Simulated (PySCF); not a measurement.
Series HO-SiH2-X, neutral parents with the proton still on: substituent effects on one reactive site. All species are isolated molecules in the gas phase. One relaxed conformer stands for each flexible species; it need not be the lowest. The site is fixed along the series; a substituent can offer a better one. Strings in code marks are SMILES.

The S1 excitation (TDA) from two functionals at the same geometries (CAM-B3LYP-D3(BJ)/def2-TZVPD), both in PySCF: PBE-D3(BJ)/def2-TZVPD and CAM-B3LYP-D3(BJ)/def2-TZVPD. Excitations are Tamm–Dancoff values on a coarser integration grid.

| species | CAM-B3LYP-D3(BJ)/def2-TZVPD (eV) |
|---|---|
| X = H, parent (`O[SiH3]`) | 7.04 |
| X = methyl, parent (`C[SiH2]O` (C–Si–O–H torsion 71°)) | 7.16 |
| X = isopropyl, parent (`O[SiH2]C(C)C` (C–C–Si–O torsion -56°, C–Si–O–H torsion -78°)) | 6.74 |
| X = iodo, parent | 5.96 |
| X = carboxy, parent | 5.12 |
| X = ethynyl, parent (`C#C[SiH2]O`) | 5.92 |
| X = boryl, parent | 4.03 |
| X = borono, parent (`OB(O)[SiH2]O`) | 6.76 |
| X = cyanomethyl, parent (`N#CC[SiH2]O`) | 7.39 |
| X = propynyl, parent | 5.80 |

Problem. What does PBE-D3(BJ)/def2-TZVPD give for each?

Solution. 
- X = H, parent (`O[SiH3]`): 6.27
- X = methyl, parent (`C[SiH2]O` (C–Si–O–H torsion 71°)): 6.30
- X = isopropyl, parent (`O[SiH2]C(C)C` (C–C–Si–O torsion -56°, C–Si–O–H torsion -78°)): 5.71
- X = iodo, parent: 5.39
- X = carboxy, parent: 4.81
- X = ethynyl, parent (`C#C[SiH2]O`): 5.58
- X = boryl, parent: 3.47
- X = borono, parent (`OB(O)[SiH2]O`): 5.76
- X = cyanomethyl, parent (`N#CC[SiH2]O`): 6.43
- X = propynyl, parent: 5.35
Over these rows, drawn at random from the members with no instability flagged (it was tested for open shells, ions and some series alone), PBE minus CAM-B3LYP-D3(BJ): mean -0.68 eV, from -1.02 eV to -0.32 eV.
